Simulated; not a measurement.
**Molecular dynamics of BFH$_{2}$Se**

The input (input.yaml):

```yaml
crystal:
  periodic: [false, false, false]
  atoms:
    - { symbol: F, position_ang: [0.574507, -1.201195, 1.486093] }
    - { symbol: B, position_ang: [-0.207926, -0.986476, 0.466617] }
    - { symbol: Se, position_ang: [-0.133429, 0.589176, -0.638081] }
    - { symbol: H, position_ang: [-1.333323, 0.011167, -1.47777] }
    - { symbol: H, position_ang: [1.150071, 1.513728, 0.121741] }
magnetization:
  spin_polarized: true
basis:
  gaussian: { orbitals: def2-SVP }
hamiltonian:
  xc: pbe0
md:
  timestep: 0.5
  n_steps: 200
  ensemble: nve
  temperature: 100.0
  initial_velocities: maxwell_boltzmann
  seed: 3761
```

Command:

```bash
$ dft run input.yaml --threads 2 --pin off --max-ram 3072MiB --backend cpu --events-out ev --progress --plain --runs-dir out
```

It starts at the highest image of a converged band. Of that band: The profile has 2 maxima (images 2, 8) with wells between them (image 5): this band takes more than one step, which may be the mechanism or a detour left from its start path. Neighbouring images differ by up to 2.4 eV, so the band resolves the path poorly. A vibrational analysis at the climbing image gives one clearly imaginary mode, 360i cm⁻¹: a first-order saddle point.

Output, in part (one step line in 4, the closing report, with atoms numbered from 0):

```
md step     0: t =     0.00 fs  T =   100.0 K  F+E_penalty+E_count = -68750.64401558 eV  E_kin = 0.038778 eV  conserved = -68750.60523758 eV  (89 SCF iters)
md step     4: t =     2.00 fs  T =    95.6 K  F+E_penalty+E_count = -68750.64231656 eV  E_kin = 0.037090 eV  conserved = -68750.60522606 eV  (30 SCF iters)
md step     8: t =     4.00 fs  T =    86.8 K  F+E_penalty+E_count = -68750.63887790 eV  E_kin = 0.033667 eV  conserved = -68750.60521080 eV  (29 SCF iters)
md step    12: t =     6.00 fs  T =    81.8 K  F+E_penalty+E_count = -68750.63693055 eV  E_kin = 0.031719 eV  conserved = -68750.60521149 eV  (30 SCF iters)
md step    16: t =     8.00 fs  T =    80.3 K  F+E_penalty+E_count = -68750.63636992 eV  E_kin = 0.031146 eV  conserved = -68750.60522383 eV  (29 SCF iters)
md step    20: t =    10.00 fs  T =    76.5 K  F+E_penalty+E_count = -68750.63489271 eV  E_kin = 0.029672 eV  conserved = -68750.60522023 eV  (29 SCF iters)
md step    24: t =    12.00 fs  T =    74.0 K  F+E_penalty+E_count = -68750.63390219 eV  E_kin = 0.028703 eV  conserved = -68750.60519916 eV  (28 SCF iters)
md step    28: t =    14.00 fs  T =    84.4 K  F+E_penalty+E_count = -68750.63794952 eV  E_kin = 0.032745 eV  conserved = -68750.60520460 eV  (29 SCF iters)
md step    32: t =    16.00 fs  T =   104.9 K  F+E_penalty+E_count = -68750.64589924 eV  E_kin = 0.040673 eV  conserved = -68750.60522672 eV  (29 SCF iters)
md step    36: t =    18.00 fs  T =   123.8 K  F+E_penalty+E_count = -68750.65323607 eV  E_kin = 0.048019 eV  conserved = -68750.60521673 eV  (29 SCF iters)
md step    40: t =    20.00 fs  T =   146.2 K  F+E_penalty+E_count = -68750.66187530 eV  E_kin = 0.056677 eV  conserved = -68750.60519875 eV  (29 SCF iters)
md step    44: t =    22.00 fs  T =   181.0 K  F+E_penalty+E_count = -68750.67541783 eV  E_kin = 0.070199 eV  conserved = -68750.60521853 eV  (29 SCF iters)
md step    48: t =    24.00 fs  T =   218.6 K  F+E_penalty+E_count = -68750.69002111 eV  E_kin = 0.084780 eV  conserved = -68750.60524151 eV  (29 SCF iters)
md step    52: t =    26.00 fs  T =   249.3 K  F+E_penalty+E_count = -68750.70188679 eV  E_kin = 0.096671 eV  conserved = -68750.60521589 eV  (29 SCF iters)
md step    56: t =    28.00 fs  T =   286.6 K  F+E_penalty+E_count = -68750.71636355 eV  E_kin = 0.111150 eV  conserved = -68750.60521320 eV  (28 SCF iters)
md step    60: t =    30.00 fs  T =   331.8 K  F+E_penalty+E_count = -68750.73393102 eV  E_kin = 0.128682 eV  conserved = -68750.60524922 eV  (27 SCF iters)
md step    64: t =    32.00 fs  T =   367.1 K  F+E_penalty+E_count = -68750.74757817 eV  E_kin = 0.142343 eV  conserved = -68750.60523566 eV  (29 SCF iters)
md step    68: t =    34.00 fs  T =   398.0 K  F+E_penalty+E_count = -68750.75953078 eV  E_kin = 0.154318 eV  conserved = -68750.60521238 eV  (28 SCF iters)
md step    72: t =    36.00 fs  T =   435.7 K  F+E_penalty+E_count = -68750.77417769 eV  E_kin = 0.168939 eV  conserved = -68750.60523840 eV  (28 SCF iters)
md step    76: t =    38.00 fs  T =   466.7 K  F+E_penalty+E_count = -68750.78622182 eV  E_kin = 0.180969 eV  conserved = -68750.60525330 eV  (28 SCF iters)
md step    80: t =    40.00 fs  T =   483.8 K  F+E_penalty+E_count = -68750.79284088 eV  E_kin = 0.187622 eV  conserved = -68750.60521876 eV  (28 SCF iters)
md step    84: t =    42.00 fs  T =   503.2 K  F+E_penalty+E_count = -68750.80034845 eV  E_kin = 0.195120 eV  conserved = -68750.60522852 eV  (27 SCF iters)
md step    88: t =    44.00 fs  T =   519.6 K  F+E_penalty+E_count = -68750.80675673 eV  E_kin = 0.201500 eV  conserved = -68750.60525626 eV  (27 SCF iters)
md step    92: t =    46.00 fs  T =   519.4 K  F+E_penalty+E_count = -68750.80663258 eV  E_kin = 0.201406 eV  conserved = -68750.60522664 eV  (27 SCF iters)
md step    96: t =    48.00 fs  T =   516.7 K  F+E_penalty+E_count = -68750.80557920 eV  E_kin = 0.200369 eV  conserved = -68750.60521011 eV  (27 SCF iters)
md step   100: t =    50.00 fs  T =   520.2 K  F+E_penalty+E_count = -68750.80696905 eV  E_kin = 0.201727 eV  conserved = -68750.60524237 eV  (28 SCF iters)
md step   104: t =    52.00 fs  T =   515.6 K  F+E_penalty+E_count = -68750.80519246 eV  E_kin = 0.199954 eV  conserved = -68750.60523853 eV  (28 SCF iters)
md step   108: t =    54.00 fs  T =   505.9 K  F+E_penalty+E_count = -68750.80138372 eV  E_kin = 0.196182 eV  conserved = -68750.60520211 eV  (26 SCF iters)
md step   112: t =    56.00 fs  T =   508.6 K  F+E_penalty+E_count = -68750.80244654 eV  E_kin = 0.197220 eV  conserved = -68750.60522690 eV  (28 SCF iters)
md step   116: t =    58.00 fs  T =   511.9 K  F+E_penalty+E_count = -68750.80373256 eV  E_kin = 0.198486 eV  conserved = -68750.60524618 eV  (27 SCF iters)
md step   120: t =    60.00 fs  T =   505.6 K  F+E_penalty+E_count = -68750.80128886 eV  E_kin = 0.196074 eV  conserved = -68750.60521521 eV  (82 SCF iters)
md step   124: t =    62.00 fs  T =   504.9 K  F+E_penalty+E_count = -68750.80100958 eV  E_kin = 0.195794 eV  conserved = -68750.60521547 eV  (27 SCF iters)
md step   128: t =    64.00 fs  T =   509.2 K  F+E_penalty+E_count = -68750.80271675 eV  E_kin = 0.197469 eV  conserved = -68750.60524804 eV  (28 SCF iters)
md step   132: t =    66.00 fs  T =   501.2 K  F+E_penalty+E_count = -68750.79957512 eV  E_kin = 0.194343 eV  conserved = -68750.60523217 eV  (28 SCF iters)
md step   136: t =    68.00 fs  T =   488.3 K  F+E_penalty+E_count = -68750.79455240 eV  E_kin = 0.189348 eV  conserved = -68750.60520431 eV  (28 SCF iters)
md step   140: t =    70.00 fs  T =   483.7 K  F+E_penalty+E_count = -68750.79281450 eV  E_kin = 0.187580 eV  conserved = -68750.60523491 eV  (31 SCF iters)
md step   144: t =    72.00 fs  T =   473.8 K  F+E_penalty+E_count = -68750.78894961 eV  E_kin = 0.183716 eV  conserved = -68750.60523358 eV  (32 SCF iters)
md step   148: t =    74.00 fs  T =   459.1 K  F+E_penalty+E_count = -68750.78324591 eV  E_kin = 0.178046 eV  conserved = -68750.60519984 eV  (33 SCF iters)
md step   152: t =    76.00 fs  T =   456.8 K  F+E_penalty+E_count = -68750.78235818 eV  E_kin = 0.177145 eV  conserved = -68750.60521368 eV  (34 SCF iters)
md step   156: t =    78.00 fs  T =   459.8 K  F+E_penalty+E_count = -68750.78355997 eV  E_kin = 0.178319 eV  conserved = -68750.60524092 eV  (32 SCF iters)
md step   160: t =    80.00 fs  T =   455.2 K  F+E_penalty+E_count = -68750.78174608 eV  E_kin = 0.176534 eV  conserved = -68750.60521219 eV  (29 SCF iters)
md step   164: t =    82.00 fs  T =   456.8 K  F+E_penalty+E_count = -68750.78235711 eV  E_kin = 0.177151 eV  conserved = -68750.60520624 eV  (30 SCF iters)
md step   168: t =    84.00 fs  T =   466.9 K  F+E_penalty+E_count = -68750.78631186 eV  E_kin = 0.181067 eV  conserved = -68750.60524503 eV  (30 SCF iters)
md step   172: t =    86.00 fs  T =   466.6 K  F+E_penalty+E_count = -68750.78618215 eV  E_kin = 0.180952 eV  conserved = -68750.60523034 eV  (27 SCF iters)
md step   176: t =    88.00 fs  T =   462.7 K  F+E_penalty+E_count = -68750.78461992 eV  E_kin = 0.179416 eV  conserved = -68750.60520401 eV  (29 SCF iters)
md step   180: t =    90.00 fs  T =   468.4 K  F+E_penalty+E_count = -68750.78686207 eV  E_kin = 0.181633 eV  conserved = -68750.60522893 eV  (29 SCF iters)
md step   184: t =    92.00 fs  T =   471.3 K  F+E_penalty+E_count = -68750.78801885 eV  E_kin = 0.182777 eV  conserved = -68750.60524197 eV  (27 SCF iters)
md step   188: t =    94.00 fs  T =   465.7 K  F+E_penalty+E_count = -68750.78580717 eV  E_kin = 0.180604 eV  conserved = -68750.60520360 eV  (28 SCF iters)
md step   192: t =    96.00 fs  T =   470.1 K  F+E_penalty+E_count = -68750.78751198 eV  E_kin = 0.182300 eV  conserved = -68750.60521165 eV  (28 SCF iters)
md step   196: t =    98.00 fs  T =   480.9 K  F+E_penalty+E_count = -68750.79173120 eV  E_kin = 0.186490 eV  conserved = -68750.60524149 eV  (27 SCF iters)
md step   200: t =   100.00 fs  T =   483.5 K  F+E_penalty+E_count = -68750.79270514 eV  E_kin = 0.187489 eV  conserved = -68750.60521660 eV  (81 SCF iters)
Total energy: -68750.79274012 eV, -2526.5450322384 hartree
Atom 0 at     0.585989    -1.168936     1.434946 Å, force     0.056964    -0.260303     0.237156 eV/Å
Atom 1 at    -0.297227    -1.007481     0.490119 Å, force     0.149029     0.243204    -0.028354 eV/Å
Atom 2 at    -0.161769     0.545989    -0.658186 Å, force    -0.463117    -0.149226    -0.275703 eV/Å
Atom 3 at    -1.383182     0.150948    -1.400765 Å, force     0.257134     0.166340     0.066913 eV/Å
Atom 4 at     4.161472     4.374673     2.331820 Å, force    -0.000011    -0.000015    -0.000013 eV/Å
Dipole moment:    -0.119534     0.047306    -0.144966 e Å
```

The run went to its last step. The conserved energy stayed within 0.0082 meV per atom of its start (net change 0.0042 meV per atom), so the integration is sound. The system heated up, since it started high on the potential surface and ran downhill. A run of 0.1 ps of so small a system gives no equilibrium averages.

The step under study would form Se3–H4 and break B2–H4. These pairs go: Se3–H4 1.57 → 1.48 Å, B2–H4 2.46 → 2.47 Å. In the last frame they stand as after the step (other bonds may differ from the relaxed reactants and products). Also parted: Se3–H5 1.75 → 6.50 Å. It ends as BFHSe + H. Pairs count as bonded within 1.25 times the sum of covalent radii (0.12 Å more for H–H).

Last frame:

```xyz
5
Properties=species:S:1:pos:R:3
F 0.586 -1.169 1.435
B -0.297 -1.008 0.490
Se -0.162 0.546 -0.658
H -1.383 0.151 -1.401
H 4.162 4.375 2.332
```

The run took 4.5 min on 2 threads of Arm Neoverse V2, on a shared host, peak memory 0.19 GiB.
